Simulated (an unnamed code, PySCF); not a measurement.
Gas-phase reaction R1 → P1, each structure at its B3LYP-D3(BJ)/def2-TZVP stationary point, reached from a drawn start; harmonic modes at that level show minima.
R1, H8O2SiSn (SMILES O.[SiH3][O][SnH3]) (charge 0, multiplicity 1):
```json
[
 {"atom": "Si", "x (Å)": "-1.8928", "y (Å)": "0.6763", "z (Å)": "0.0793"},
 {"atom": "O", "x (Å)": "-0.4022", "y (Å)": "0.0107", "z (Å)": "-0.0472"},
 {"atom": "Sn", "x (Å)": "1.4113", "y (Å)": "0.5838", "z (Å)": "0.5882"},
 {"atom": "H", "x (Å)": "-1.9446", "y (Å)": "2.0173", "z (Å)": "-0.5575"},
 {"atom": "H", "x (Å)": "-2.8600", "y (Å)": "-0.2184", "z (Å)": "-0.5985"},
 {"atom": "H", "x (Å)": "-2.2937", "y (Å)": "0.8328", "z (Å)": "1.5012"},
 {"atom": "H", "x (Å)": "1.9928", "y (Å)": "-0.6912", "z (Å)": "1.5520"},
 {"atom": "H", "x (Å)": "2.3205", "y (Å)": "0.9517", "z (Å)": "-0.7979"},
 {"atom": "H", "x (Å)": "1.0673", "y (Å)": "1.9789", "z (Å)": "1.5273"},
 {"atom": "O", "x (Å)": "1.1664", "y (Å)": "-1.8901", "z (Å)": "-1.2740"},
 {"atom": "H", "x (Å)": "0.3152", "y (Å)": "-1.4719", "z (Å)": "-1.0622"},
 {"atom": "H", "x (Å)": "1.1198", "y (Å)": "-2.7798", "z (Å)": "-0.9106"}
]
```
P1, H8O2SiSn (SMILES O[SiH3].[OH][SnH3]) (charge 0, multiplicity 1, Z-matrix in Å and degrees):
```
O
H 1 0.9788
Si 1 1.6416 2 118.30
O 2 1.7632 1 159.65 3 96.02
H 4 0.9620 2 121.71 1 141.48
H 3 1.4791 1 106.88 2 -178.55
H 3 1.4856 6 109.17 1 121.77
H 3 1.4872 6 108.92 7 117.17
Sn 4 2.0092 5 114.56 2 123.75
H 9 1.6974 4 102.42 5 167.75
H 9 1.7063 10 114.51 4 -116.09
H 9 1.7113 10 113.67 11 -130.31
```

P less R. No zero-point or thermal terms; no spin–orbit coupling. One arrangement of each flexible species, with no search for the lowest. No counterpoise correction.

Frozen-core correlation throughout. In cc and def2 sets filled d and f shells under p-block atoms count as core.

Programs: the unnamed code with Gaussian orbitals; PySCF for the D3/D4 terms. No computed number here is a measurement. Elements past Kr take the def2 small-core potentials, without spin–orbit coupling.

Task: Give the reaction energy at the level PBE/def2-TZVPPD.

Result: 6 kJ/mol

Task: Give the reaction energy at the level r2SCAN-D4/def2-TZVPPD.

Result: 11 kJ/mol

Task: Estimate the reaction energy that CCSD(T)/def2-TZVPPD returns for this input.

Result: 16 kJ/mol
